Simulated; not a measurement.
Results of a calculation; reference values are marked as such.
Db2+, 103 electrons, occupied as [Rn] 5f14 6d2 7s1.

Code: a radial shooting solver on a logarithmic mesh with Libxc functionals. Model: scalar-relativistic Kohn-Sham, BLYP, spin-polarised, spherical densities, finite nucleus; open shells are filled with parallel spins first (spin-orbit coupling, left out, can overturn this in heavy ions); Fermi nuclear charge, rms radius 5.96 fm (estimated from 0.836 A^(1/3) + 0.57 fm).

Energy parts (hartree):
| part | energy |
|---|---|
| total | -39448.8907 |
| kinetic | 49652.5552 |
| electron-nucleus | -102780.9101 |
| Hartree | 14283.7410 |
| exchange-correlation | -604.2768 |

Orbitals (lengths in bohr, moments of r in powers of bohr; r(max) is where P^2 peaks):
orbital  occ.  eigenvalue (hartree)       <r^4>      <r^2>    r(max)      <r>
1s up       1             -5940.820   9.315e-08  0.0001756  0.006214  0.01105
1s down     1             -5940.819   9.315e-08  0.0001756  0.006214  0.01105
2s up       1             -1173.010  0.00001185   0.002575   0.03880  0.04635
2s down     1             -1173.008  0.00001185   0.002575   0.03880  0.04635
2p up       3             -919.5766  0.00001275   0.002515   0.03476  0.04520
2p down     3             -919.5750  0.00001275   0.002515   0.03476  0.04520
3s up       1             -308.7750   0.0004178    0.01660    0.1112   0.1202
3s down     1             -308.7744   0.0004178    0.01660    0.1112   0.1202
3p up       3             -240.4115   0.0005655    0.01900    0.1176   0.1279
3p down     3             -240.4109   0.0005655    0.01900    0.1176   0.1279
3d up       5             -192.9817   0.0004477    0.01606   0.09688   0.1173
3d down     5             -192.9806   0.0004477    0.01606   0.09688   0.1173
4s up       1             -85.11383    0.007944    0.07468    0.2463   0.2572
4s down     1             -85.11230    0.007944    0.07468    0.2463   0.2572
4p up       3             -62.92047     0.01204    0.09125    0.2703   0.2835
4p down     3             -62.91900     0.01204    0.09125    0.2703   0.2835
4d up       5             -44.84575     0.01469    0.09842    0.2727   0.2927
4d down     5             -44.84401     0.01469    0.09842    0.2727   0.2927
4f up       7             -27.16918     0.01413    0.09105    0.2315   0.2806
4f down     7             -27.16759     0.01413    0.09105    0.2315   0.2806
5s up       1             -20.87890      0.1226     0.2969    0.4961   0.5153
5s down     1             -20.87549      0.1226     0.2969    0.4961   0.5154
5p up       3             -13.64450      0.2151     0.3898    0.5604   0.5893
5p down     3             -13.64149      0.2151     0.3898    0.5604   0.5893
5d up       5              -7.29353      0.3974     0.5164    0.6208   0.6747
5d down     5              -7.29025      0.3966     0.5161    0.6208   0.6745
6s up       1              -3.72218       2.715      1.378     1.022    1.111
6s down     1              -3.70467       2.672      1.368     1.021    1.107
6p up       3              -2.00085       7.425      2.232     1.250    1.409
6p down     3              -1.96594       7.213      2.201     1.245    1.399
5f up       7              -1.49975       1.796     0.9672    0.7220   0.8998
5f down     7              -1.48974       1.727     0.9537    0.7215   0.8946
7s up       1              -0.78308       99.88      8.339     2.466    2.737
7s down     0              -0.72873       107.8      8.616     2.480    2.779
6d up       2              -0.70599       48.01      5.388     1.768    2.165
6d down     0              -0.65107       50.47      5.461     1.749    2.173

The highest occupied level is 6d up at -19.211 eV. The configuration is held as typed, so some empty levels lie below it. The density falls to 0.001 e/bohr^3 at r = 4.09 bohr. The electron density at the nucleus is 2.138e+07 e/bohr^3 (large components only). The spin density at the nucleus is 791.8 e/bohr^3 (1s 2.2, 2s -1.6, 3s 1.2, 4s 1.3, 5s 1.1, 6s -50.1, 7s 837.8). For comparison, the ionisation energy in NIST's Atomic Spectra Database is 23 eV (theoretical). In exact Kohn-Sham theory the highest level is minus the ionisation energy, but local and semilocal functionals leave it too shallow, through self-interaction and a potential that decays too fast; potentials with the right tail come closer. Spin moment in Bohr magnetons: 3.

The calculation behind this took 2.7 s on one thread (processor not recorded).
